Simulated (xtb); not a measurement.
CH₃Si, charge +1, singlet, from a rough starting geometry (a state made from the parent by changing its charge); GFN2-xTB (xtb 6.7.1).

xtb was given this input:
```
$ xtb mol.xyz --gfn 2 --chrg 1 --opt vtight --json

# file mol.xyz
5

C     -0.11085348     0.03336349     0.03875517
Si     1.72766435     0.03456088     0.04926674
H     -0.54924966    -0.54714451    -0.72217121
H     -0.51347005     1.02601866    -0.10093456
H     -0.56969850    -0.38856402     0.95360327
```

Output, abridged:

```
   ID    Z sym.   atoms
    1    6 C      1
    2   14 Si     2
    3    1 H      3-5

           -------------------------------------------------
          |                Calculation Setup                |
           -------------------------------------------------

           -------------------------------------------------
          |                 G F N 2 - x T B                 |
           -------------------------------------------------

          ...................................................
          :                      SETUP                      :
          :.................................................:
          :  # basis functions                  17          :
          :  # atomic orbitals                  16          :
          :  # shells                            8          :
          :  # electrons                        10          :
          :  max. iterations                   250          :
          :  Hamiltonian                  GFN2-xTB          :
          :  restarted?                      false          :
          :  GBSA solvation                  false          :
          :  PC potential                    false          :
          :  electronic temp.          300.0000000     K    :
          :  accuracy                    1.0000000          :
          :  -> integral cutoff          0.2500000E+02      :
          :  -> integral neglect         0.1000000E-07      :
          :  -> SCF convergence          0.1000000E-05 Eh   :
          :  -> wf. convergence          0.1000000E-03 e    :
          :  Broyden damping             0.4000000          :
          :  net charge                          1          :
          :  unpaired electrons                  0          :
          ...................................................

 iter      E             dE          RMSdq      gap      omega  full diag
   1     -4.9170479 -0.491705E+01  0.132E+01    3.35       0.0  T
   2     -4.9710834 -0.540355E-01  0.139E+01    2.47       1.0  T
   3     -4.9725871 -0.150374E-02  0.131E+01    2.51       1.0  T
   4     -4.9703502  0.223686E-02  0.401E+00    2.56       1.0  T
   5     -4.9698655  0.484755E-03  0.198E+00    3.19       1.0  T
   6     -4.9775560 -0.769049E-02  0.617E-01    3.00       1.0  T
   7     -4.9786367 -0.108075E-02  0.278E-01    2.95       1.0  T
   8     -4.9789036 -0.266925E-03  0.156E-01    2.89       1.0  T
   9     -4.9789183 -0.146936E-04  0.142E-02    2.91       3.1  T
  10     -4.9789195 -0.113266E-05  0.247E-03    2.91      18.1  T
  11     -4.9789195  0.695105E-08  0.111E-03    2.91      40.2  T
  12     -4.9789195 -0.691192E-08  0.214E-04    2.91     209.0  T
  13     -4.9789195 -0.191501E-09  0.507E-05    2.91     882.7  T

   *** convergence criteria satisfied after 13 iterations ***

         :::::::::::::::::::::::::::::::::::::::::::::::::::::
         ::                     SUMMARY                     ::
         :::::::::::::::::::::::::::::::::::::::::::::::::::::
         :: total energy              -4.904833712591 Eh    ::
         :: gradient norm              0.044730115290 Eh/a0 ::
         :: HOMO-LUMO gap              2.905202639877 eV    ::
         ::.................................................::
         :: SCC energy                -4.978919425474 Eh    ::
         :: -> isotropic ES            0.110143643920 Eh    ::
         :: -> anisotropic ES         -0.013569088305 Eh    ::
         :: -> anisotropic XC         -0.013666336442 Eh    ::
         :: -> dispersion             -0.001199864391 Eh    ::
         :: repulsion energy           0.074085712884 Eh    ::
         :: add. restraining           0.000000000000 Eh    ::
         :: total charge               1.000000000000 e     ::
         :::::::::::::::::::::::::::::::::::::::::::::::::::::

      -----------------------------------------------------------
     |                   =====================                   |
[...]
 * total energy  :    -4.9048337 Eh     change       -0.4867218E-12 Eh
 * total energy  :    -4.9071625 Eh     change       -0.2328755E-02 Eh
 * total energy  :    -4.9073505 Eh     change       -0.1880498E-03 Eh
 * total energy  :    -4.9073605 Eh     change       -0.9989578E-05 Eh
 * total energy  :    -4.9073617 Eh     change       -0.1146853E-05 Eh
 * total energy  :    -4.9073618 Eh     change       -0.1249930E-06 Eh
 * total energy  :    -4.9073618 Eh     change       -0.2718713E-08 Eh
   *** GEOMETRY OPTIMIZATION CONVERGED AFTER 7 ITERATIONS ***
         :: total energy              -4.907361782039 Eh    ::
[...]
         :: add. restraining           0.000000000000 Eh    ::
         :: total charge               1.000000000000 e     ::
         :::::::::::::::::::::::::::::::::::::::::::::::::::::

           -------------------------------------------------
          |                Property Printout                |
           -------------------------------------------------

    * Orbital Energies and Occupations

         #    Occupation            Energy/Eh            Energy/eV
      -------------------------------------------------------------
         1        2.0000           -0.9199198             -25.0323
         2        2.0000           -0.7705951             -20.9690
         3        2.0000           -0.6916936             -18.8219
         4        2.0000           -0.6916922             -18.8219
         5        2.0000           -0.6322346             -17.2040 (HOMO)
         6                         -0.5280898             -14.3701 (LUMO)
         7                         -0.5280896             -14.3701
         8                         -0.4063687             -11.0579
         9                         -0.2956044              -8.0438
        10                         -0.2956041              -8.0438
        11                         -0.2779453              -7.5633
        12                         -0.2779445              -7.5633
        13                         -0.0156662              -0.4263
        14                          0.0045362               0.1234
        15                          0.0045420               0.1236
        16                          0.1975643               5.3760
      -------------------------------------------------------------
                  HL-Gap            0.1041448 Eh            2.8339 eV
             Fermi-level           -0.5801622 Eh          -15.7870 eV

     #   Z          covCN         q      C6AA      α(0)
     1   6 C        3.650    -0.214    25.132     7.201
     2  14 Si       0.879     0.678   208.123    31.350
     3   1 H        0.924     0.179     1.213     1.722
     4   1 H        0.924     0.179     1.213     1.722
     5   1 H        0.924     0.179     1.213     1.722

 Mol. C6AA /au·bohr⁶  :        501.764334
 Mol. C8AA /au·bohr⁸  :      25115.158462
 Mol. α(0) /au        :         43.718621

Wiberg/Mayer (AO) data.
largest (>0.10) Wiberg bond orders for each atom

 ---------------------------------------------------------------------------
     #   Z sym  total        # sym  WBO       # sym  WBO       # sym  WBO
 ---------------------------------------------------------------------------
     1   6 C    3.977 --     2 Si   1.302     3 H    0.892     4 H    0.892
                             5 H    0.892
     2  14 Si   1.523 --     1 C    1.302
     3   1 H    0.968 --     1 C    0.892
     4   1 H    0.968 --     1 C    0.892
     5   1 H    0.968 --     1 C    0.892
 ---------------------------------------------------------------------------

Topologies differ in total number of bonds
Writing topology from bond orders to xtbtopo.mol

molecular dipole:
                 x           y           z       tot (Debye)
 q only:        1.731       0.048       0.093
   full:        1.626       0.049       0.093       4.142
molecular quadrupole (traceless):
                xx          xy          yy          xz          yz          zz
 q only:        6.828       0.086      -3.419       0.279       0.007      -3.409
  q+dip:        6.945       0.076      -3.477       0.267       0.007      -3.468
   full:        2.995       0.116      -1.502       0.230       0.007      -1.493

optimized geometry written to: xtbopt.xyz

           -------------------------------------------------
          | TOTAL ENERGY               -4.907361782039 Eh   |
          | GRADIENT NORM               0.000007763667 Eh/α |
          | HOMO-LUMO GAP               2.833925561167 eV   |
           -------------------------------------------------

normal termination of xtb
```
